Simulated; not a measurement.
```yaml
crystal:
  periodic: [false, false, false]
  atoms:
    - {symbol: B, position_ang: [0.116727, -1.730461, 0.412626]}
    - {symbol: C, position_ang: [0.121113, -0.170753, 0.399332]}
    - {symbol: O, position_ang: [1.421971, -0.838283, -0.046322]}
    - {symbol: C, position_ang: [-0.428891, 0.635814, -0.688556]}
    - {symbol: C, position_ang: [-0.856270, 1.881123, -0.557255]}
    - {symbol: F, position_ang: [-0.767271, 2.551770, 0.597495]}
    - {symbol: H, position_ang: [-0.315371, -2.317260, -0.534612]}
    - {symbol: H, position_ang: [0.325510, -2.295671, 1.447754]}
    - {symbol: H, position_ang: [0.293824, 0.380728, 1.318718]}
    - {symbol: H, position_ang: [2.053960, -0.786410, 0.679048]}
    - {symbol: H, position_ang: [-0.558555, 0.168228, -1.657963]}
    - {symbol: H, position_ang: [-1.329747, 2.466074, -1.336263]}
basis:
  gaussian: {orbitals: aug-pcseg-2}
hamiltonian: {xc: {name: HF}}
correlation: {method: mp2, frozen_orbitals: {B: 9}}
output: {forces: true}
```

```sh
$ dft run in.yaml --threads 4 --pin off --events-out ev --progress --plain --max-ram 10444MiB
```

It prints (some lines left out):

```
Functional definition: HF
Error: "frozen_orbitals" has no count for C
```

Question: Something in this input is off. What?

Answer: Frozen orbitals are typed for one element alone, and the program wants a count for each. The input was rejected before any iteration.
